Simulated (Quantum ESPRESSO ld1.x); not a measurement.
All-electron atom: Fm3+ in [Rn] 5f10 7s1 (not the ground configuration). Method: scalar-relativistic Kohn-Sham, BLYP, spin-unpolarised, spherical densities, point nucleus; computed with ld1.x of Quantum ESPRESSO 7.5.

Radial electron density D(r) = 4 pi r^2 rho(r):

r (bohr)   D(r) (e/bohr)
0.0006856          22.60
0.0009367          32.84
0.001269           46.42
0.001734           64.53
0.002369           86.60
0.003237           110.8
0.004422           133.0
0.005993           146.8
0.008187           147.6
0.01119            136.7
0.01528            128.8
0.02088            145.0
0.02829            182.5
0.03865            201.5
0.0528             174.7
0.07214            162.6
0.09777            194.4
0.1336             171.3
0.1825             126.6
0.2493             147.2
0.3406             105.4
0.4615             55.34
0.6305             50.45
0.8614             33.36
1.177              18.53
1.608              8.797
2.179              2.751
2.977             0.7141
4.067             0.1554
5.556            0.01221
7.59           0.0001876

D(r) has 4 maxima, at r = 0.00715, 0.0374, 0.106, 0.255 bohr, and minima at 0.0150, 0.0661, 0.184 bohr, inside which lie 1.81, 10.72, 30.23 electrons.

Run time: the run behind this took 1.6 s on one thread (processor not recorded).
